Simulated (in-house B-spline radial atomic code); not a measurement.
Ionisation energies along the 68-electron series, configuration [Xe] 4f14, as differences of self-consistent energies. NIST's values go from ground level to ground level; the uncertainty of those that are theory runs from under 0.1 % in few-electron ions to several per cent in heavy many-electron ones. Computed with a radial B-spline atomic code at the basis-set limit: non-relativistic Hartree-Fock, average of the configuration, point nuclei.

This level leaves out relativity, spin-orbit splitting included, which matters for heavy ions.

| ion | configuration after | ionisation energy (eV) | IE/(q+1)² (eV) | -ε less Coulomb ΔSCF (eV) | tabulated value (eV) | computed minus tabulated (eV) |
| --- | --- | --- | --- | --- | --- | --- |
| Po16+ | [Kr] 4d10 4f14 5s2 5p5 | 399.8 | 1.3833 | 0.57978 | 416 | -16.2 |
| At17+ | [Kr] 4d10 4f14 5s2 5p5 | ? | ? | ? | ? | ? |
| Rn18+ | [Kr] 4d10 4f14 5s2 5p5 | 470.1 | 1.3021 | 0.57151 | 488 | -17.9 |
| Fr19+ | [Kr] 4d10 4f14 5s2 5p5 | 506.9 | 1.2674 | 0.56822 | 530 | -23.1 |
| Ra20+ | [Kr] 4d10 4f14 5s2 5p5 | 545.0 | 1.2358 | 0.56538 | 570 | -25.0 |
| Ac21+ | [Kr] 4d10 4f14 5s2 5p5 | 584.2 | 1.207 | 0.56294 | 610 | -25.8 |
| Th22+ | [Kr] 4d10 4f14 5s2 5p5 | 624.5 | 1.1805 | 0.56082 | 650 | -25.5 |
| Pa23+ | [Kr] 4d10 4f14 5s2 5p5 | 666.0 | 1.1562 | 0.55901 | 690 | -24.0 |
| U24+ | [Kr] 4d10 4f14 5s2 5p5 | 708.6 | 1.1337 | 0.55743 | 730 | -21.4 |
| Np25+ | [Kr] 4d10 4f14 5s2 5p5 | 752.3 | 1.1129 | 0.55609 | 770 | -17.7 |
| Pu26+ | [Kr] 4d10 4f14 5s2 5p5 | 797.2 | 1.0935 | 0.55494 | 820 | -22.8 |
| Am27+ | [Kr] 4d10 4f14 5s2 5p5 | 843.2 | 1.0755 | 0.55396 | 870 | -26.8 |
| Cm28+ | [Kr] 4d10 4f14 5s2 5p5 | ? | ? | ? | ? | ? |
| Bk29+ | [Kr] 4d10 4f14 5s2 5p5 | ? | ? | ? | ? | ? |
| Cf30+ | [Kr] 4d10 4f14 5s2 5p5 | 987.9 | 1.028 | 0.55187 | 1010 | -22.1 |

Question: Fill in the row of At17+.

Answer: ionisation energy (eV): 434.3; IE/(q+1)² (eV): 1.3406; -ε less Coulomb ΔSCF (eV): 0.57533; tabulated value (eV): 452; computed minus tabulated (eV): -17.7.

Question: Fill in the row of Cm28+.

Answer: ionisation energy (eV): 890.3; IE/(q+1)² (eV): 1.0586; -ε less Coulomb ΔSCF (eV): 0.55314; tabulated value (eV): 910; computed minus tabulated (eV): -19.7.

Question: Fill in the row of Bk29+.

Answer: ionisation energy (eV): 938.6; IE/(q+1)² (eV): 1.0428; -ε less Coulomb ΔSCF (eV): 0.55244; tabulated value (eV): 960; computed minus tabulated (eV): -21.4.

Timing: 30 timed runs behind this needed 0.06 to 0.27 s of wall time each (median 0.09 s), on one thread (processor not recorded).
